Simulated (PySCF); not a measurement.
**How methods differ on the ionisation energy of Po**

Po [Xe] 4f14 5d10 6s2 6p4 (3P) → Po⁺ [Xe] 4f14 5d10 6s2 6p3 (4S), as a difference of total energies. All numbers are calculated (PySCF 2.14, the spin-free X2C one-electron Hamiltonian (Gaussian nucleus), in x2c-TZVPPall with one added diffuse shell each of s, p, d, f type (12s8p7d4f, 99 functions)). Correlated levels: valence: [Xe] 4f14 5d10 frozen. The calculations carry no spin-orbit coupling.

Task: Order these methods by the ionisation energy they give, lowest first.
A. SCS-MP2 (valence)
B. CCSD(T) (valence)
C. MP2 (valence)
D. UHF

Result: D (7.297 eV), C (7.920 eV), A (7.975 eV), B (8.071 eV).

Spin-orbit coupling is strong in these open shells (close to jj coupling). The scalar numbers leave it out and a first-order estimate fails, so it can dominate the gap to the real levels.

Errors of the correlated levels include the incompleteness of this basis and the frozen core.

For comparison: 8.418 eV (measured; NIST Atomic Spectra Database, ionization energies).
